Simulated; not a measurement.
The numbers below are computed, except where a source is named.
Db+, configuration [Rn] 5f14 6d2 7s2. Code: a radial shooting solver on a logarithmic mesh with Libxc functionals. Model: scalar-relativistic Kohn-Sham, r2SCAN, spin-polarised, spherical densities, finite nucleus; open shells are filled with parallel spins first (spin-orbit coupling, left out, can overturn this in heavy ions); meta-GGA in the generalised Kohn-Sham scheme; Fermi nuclear charge, rms radius 5.96 fm (estimated from 0.836 A^(1/3) + 0.57 fm).

Normalised radial functions P(r) = r R(r), r in bohr:

```
   r/bohr * 6p up, o 7s down (the largest magnitude, 1, reaches the edge; | marks zero, & curves that meet)
0.0006515                             *o
0.0008972                             *o
 0.001226                             *o
 0.001674                             *o
 0.002306                             *o
  0.00315                             |&
 0.004304                             |&
  0.00588                             |&
 0.008097                             |o*
  0.01106                             o  *
  0.01511                            o|   *
  0.02081                           o |    *
  0.02843                           o |    *
  0.03884                           o |  *
  0.05349                            *o
  0.07307                       *     |  o
  0.09983                      *      |  o
   0.1364                            &|
   0.1878                         o   |       *
   0.2566                           o |       *
   0.3505                        *    |   o
   0.4827               *             |    o
   0.6595                         &   |
    0.901                    o        |                *
    1.241                           o |                          *
    1.695                             |         o          *
    2.316                             |         *       o
    3.164                             |  *             o
    4.357                             *         o
    5.952                             *  o
    8.131                             *o
```

6p up: eigenvalue -47.167 eV, 4 radial nodes at r = 0.0497, 0.141, 0.317, 0.696 bohr, <r> = 1.41 bohr, 90 % of the charge inside 2.04 bohr. 7s down: eigenvalue -12.837 eV, 6 radial nodes at r = 0.0118, 0.0505, 0.131, 0.283, 0.585, 1.32 bohr, <r> = 2.97 bohr, 90 % of the charge inside 4.31 bohr.

Cost: the run behind this took 0.32 s (wall time) on one thread (processor not recorded).
